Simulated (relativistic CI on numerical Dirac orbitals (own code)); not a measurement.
**Sensitivity of the levels of Rf⁸⁴⁺ to α and to the nuclear radius**

These numbers are calculated, not measured: Dirac-Coulomb-Breit CI, separate exchange-only KLI orbitals for each configuration, derivatives by finite differences, unscaled Slater integrals, QED left out (own radial code, finite nucleus).

Configurations in the expansion (outside the closed core [Ne]): 3s2.3p6.3d2, 3s2.3p5.3d3, 3s.3p6.3d3, 3s2.3p6.3d.4s, 3s2.3p6.3d.4p, 3s2.3p6.4s2. Double excitations out of closed p, d and f shells are left out; levels of such configurations are missing from the list, as are those of other unlisted configurations, and high levels can miss mixing partners.

With x = (α/α₀)² − 1 an excitation energy changes as ω = ω₀ + qx; K = 2q/ω₀ is the relative enhancement. Terms are leading LS components, so labels can repeat. The field-shift factor is F = δν/δ⟨r²⟩ for the transition from the lowest level.

Lowest level 3s2.3p6.3d2 3F_2.

| Level | ω₀ (cm⁻¹) | q (cm⁻¹) | K | F (GHz/fm²) |
| --- | --- | --- | --- | --- |
| 3s2.3p6.3d2 3P_0 | 324968 | 46910 | 0.289 | 14 |
| 3s2.3p6.3d2 3F_3 | 2917300 | 3.094e+06 | 2.12 | 468 |
| 3s2.3p6.3d2 3P_2 | 3049048 | 3.1e+06 | 2.03 | 466 |
| 3s2.3p6.3d2 1G_4 | 3085491 | 3.08e+06 | 2 | 471 |
| 3s2.3p6.3d2 3P_1 | 3127144 | 3.129e+06 | 2 | 469 |
| 3s2.3p5.3d3 3D°_2 | 3525137 | 432100 | 0.245 | 371 |
| 3s2.3p5.3d3 3P°_1 | 3621749 | 461100 | 0.255 | 377 |
| 3s2.3p5.3d3 3F°_3 | 3643470 | 418600 | 0.23 | 373 |
| 3s2.3p5.3d3 3P°_0 | 3649434 | 456200 | 0.25 | 377 |
| 3s2.3p6.3d2 3F_4 | 5931812 | 6.19e+06 | 2.09 | 937 |
| 3s2.3p6.3d2 1D_2 | 6054420 | 6.215e+06 | 2.05 | 936 |
| 3s2.3p5.3d3 5F°_3 | 6315706 | 3.506e+06 | 1.11 | 834 |
| 3s2.3p6.3d2 1S_0 | 6364818 | 6.234e+06 | 1.96 | 953 |
| 3s2.3p5.3d3 5G°_4 | 6380944 | 3.491e+06 | 1.09 | 835 |
| 3s2.3p5.3d3 3P°_2 | 6408277 | 3.509e+06 | 1.1 | 834 |
| 3s2.3p5.3d3 3H°_6 | 6451185 | 3.428e+06 | 1.06 | 833 |
| 3s2.3p5.3d3 5D°_2 | 6463491 | 3.524e+06 | 1.09 | 839 |
| 3s2.3p5.3d3 3G°_5 | 6469223 | 3.458e+06 | 1.07 | 835 |
| 3s2.3p5.3d3 5D°_1 | 6472427 | 3.522e+06 | 1.09 | 833 |
| 3s2.3p5.3d3 3G°_3 | 6496415 | 3.495e+06 | 1.08 | 837 |
| 3s2.3p5.3d3 3F°_4 | 6498023 | 3.477e+06 | 1.07 | 837 |
| 3s2.3p5.3d3 5D°_0 | 6502187 | 3.518e+06 | 1.08 | 836 |
| 3s2.3p5.3d3 3G°_4 | 6574111 | 3.479e+06 | 1.06 | 840 |

At this charge energies of transitions that change n are usually good to better than 1 %, and those within a shell (Δn = 0) to a few per cent.
